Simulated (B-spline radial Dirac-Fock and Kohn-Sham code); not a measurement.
**Core-hole lifetimes of V⁴⁺**

System: V⁴⁺, 1s2 2s2 2p6 3s2 3p6 3d1, inside a Watson sphere of charge -4 and radius 3 Å (a model of the Madelung potential; inside it an electron's potential energy is raised by 19.2 eV).

Method: a relativistic independent-particle model: LDA orbitals of the hole state, radiative multipoles to third order, Auger rates from the Coulomb interaction with a continuum orbital, Dirac-Fock energies. Computed with a B-spline atomic structure program.

Partial widths are in eV. Coster-Kronig decay leaves a hole in the same principal shell; its rates are the weakest part of the model, often 1.5 to 2.5 times too large and more for N holes. Holes without an open Auger channel, or with an unreliable SCF state, are not listed.

```
      hole  radiative  Auger  Coster-Kronig  total  fluorescence yield  lifetime (fs)
    K (1s)      0.241  0.722              0  0.963                   ?              ?
   L1 (2s)    0.00173  0.219           1.71   1.93            0.000896          0.341
L2 (2p1/2)   0.000326  0.285              0  0.286             0.00114           2.30
L3 (2p3/2)   0.000328  0.288              0  0.288             0.00114           2.28
```

Question: What are the fluorescence yield and the lifetime of the K (1s) hole?

Answer: The yield is the radiative width over the total, 0.251, and the lifetime is ħ/Γ = 0.683 fs.
